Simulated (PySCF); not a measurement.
Cards and structures have been mixed up. Pair them.

Structures:
1. `C(=C)c1cc(Cl)ccc1`
2. `O=C(F)[C@@H](CC)F`
3. `O=C1C=CC(F)=CC(F)=C1`
4. `C(CC(Cl)Cl)#CC#C`
5. `C[SiH2][Si](N)(F)F`

Card P (geometry GFN2-xTB):
- Rotational constants A, B, C: 3.621, 0.570, 0.505 GHz
- Static isotropic polarisability (PBE0/def2-SVPD): 105.3 au
- Dipole moment (PBE0/def2-SVPD): 1.59 D
- Point group: C1
- Strongest line among the 6 lowest singlet transitions (TDDFT PBE0/def2-SVPD): S4 at 6.42 eV (193 nm, f = 0.150)
- Lowest triplet excitation (Tamm–Dancoff) (TDA PBE0/def2-SVPD): 3.78 eV

Card Q (geometry GFN2-xTB):
* Rotational constants A, B, C: 1.703, 1.240, 0.718 GHz
* Static isotropic polarisability (PBE0/def2-SVPD): 88.3 au
* HOMO energy (PBE0/def2-SVPD): -7.38 eV
* Point group: Cs
* 13C chemical shifts (computed TMS as zero) by class (GIAO PBE0/pcSseg-1): 182.9 (1 C), 175.1 (1 C), 174.9 (1 C), 156.1 (1 C), 133.4 (1 C), 132.7 (1 C), 118.8 (1 C) ppm
* Strongest line among the 6 lowest singlet transitions (TDDFT PBE0/def2-SVPD): S5 at 6.01 eV (206 nm, f = 0.359)
* Isotropic shieldings of nuclei other than C and H, by class (GIAO PBE0/pcSseg-1): -281 (1 O), 254 (1 F), 260 (1 F) ppm

Card R (geometry GFN2-xTB):
- Rotational constants A, B, C: 2.350, 0.969, 0.686 GHz
- Static isotropic polarisability (B3LYP/def2-SVPD): 111.9 au
- Dipole moment (B3LYP/def2-SVPD): 1.76 D
- Point group: Cs
- Lowest singlet excitation (TDDFT B3LYP/def2-SVPD): 4.59 eV (270 nm, f = 0.062)
- 13C chemical shifts (computed TMS as zero) by class (GIAO PBE0/pcSseg-1): 146.6 (1 C), 143.7 (1 C), 143.4 (1 C), 135.4 (1 C), 134.2 (1 C), 133.7 (1 C), 128.5 (1 C), 120.4 (1 C) ppm
- HOMO energy (B3LYP/def2-SVPD): -6.66 eV

Card S (geometry GFN2-xTB):
* Rotational constants A, B, C: 3.323, 2.211, 1.821 GHz
* Static isotropic polarisability (PBE0/def2-SVPD): 52.7 au
* Lowest triplet excitation (Tamm–Dancoff) (TDA PBE0/def2-SVPD): 5.41 eV
* Dipole moment (PBE0/def2-SVPD): 3.18 D
* Isotropic shieldings of nuclei other than C and H, by class (GIAO PBE0/pcSseg-1): -126 (1 O), 139 (1 F), 398 (1 F) ppm

Card T (geometry GFN2-xTB):
* Rotational constants A, B, C: 3.210, 1.400, 1.309 GHz
* Static isotropic polarisability (wB97X-D/def2-SVPD): 72.0 au
* Isotropic shieldings of nuclei other than C and H, by class (GIAO PBE0/pcSseg-1): 228 (1 N), 306 (2 F), 364 (1 Si), 440 (1 Si) ppm
* 13C chemical shifts (computed TMS as zero) by class (GIAO PBE0/pcSseg-1): -11.0 (1 C) ppm
* Point group: C1
* HOMO energy (wB97X-D/def2-SVPD): -10.21 eV
* Dipole moment (wB97X-D/def2-SVPD): 3.04 D

Each SMILES stands for a single optimised conformer of the isolated species, non-relativistic unless stated. Electronic properties by PySCF. NMR classes are plain means over equivalent atoms (diastereotopic ones count apart unless rotation or inversion swaps them), as if these changed places fast.

Question: Which card belongs to which structure?

Answer: P = 4, Q = 3, R = 1, S = 2, T = 5. What ties each card to its structure:
- 1 (card R), C8H7Cl, monoisotopic mass 138.0 u, 9 heavy atoms: 8 C in 8 classes; the least shielded carbon (146.6 ppm) is an aromatic C–Cl carbon; an asymmetric top with C = 0.686 GHz; polarisability 111.9 au for 72 electrons; dipole 1.76 D.
- 2 (card S), C4H6F2O, monoisotopic mass 108.0 u, 7 heavy atoms: an asymmetric top with C = 1.821 GHz, the highest such constant on the cards; polarisability 52.7 au for 56 electrons; dipole 3.18 D.
- 3 (card Q), C7H4F2O, monoisotopic mass 142.0 u, 10 heavy atoms: 7 C in 7 classes; the least shielded carbon (182.9 ppm) is a ring carbonyl carbon; an asymmetric top with C = 0.718 GHz; polarisability 88.3 au for 72 electrons.
- 4 (card P), C6H4Cl2, monoisotopic mass 146.0 u, 8 heavy atoms: an asymmetric top with C = 0.505 GHz, the lowest such constant on the cards; polarisability 105.3 au for 74 electrons; dipole 1.59 D.
- 5 (card T), CH7F2NSi2, monoisotopic mass 127.0 u, 6 heavy atoms: 1 C in 1 class; an asymmetric top with C = 1.309 GHz; polarisability 72.0 au for 66 electrons; dipole 3.04 D.

Wall-clock times: PBE0/pcSseg-1 NMR shielding (4 runs, 13 to 16 atoms), 16 to 36 s each; TDDFT wB97X-D/def2-SVPD (13 atoms), 37 s; TDDFT PBE0/def2-SVPD (3 runs, 12 to 14 atoms), 32 to 47 s each; TDDFT B3LYP/def2-SVPD (16 atoms), 51 s. They ran on one thread of Arm Neoverse V1 or Arm Neoverse V2 (where recorded). Each time covers all that its run computed. Some hosts were shared with other jobs.
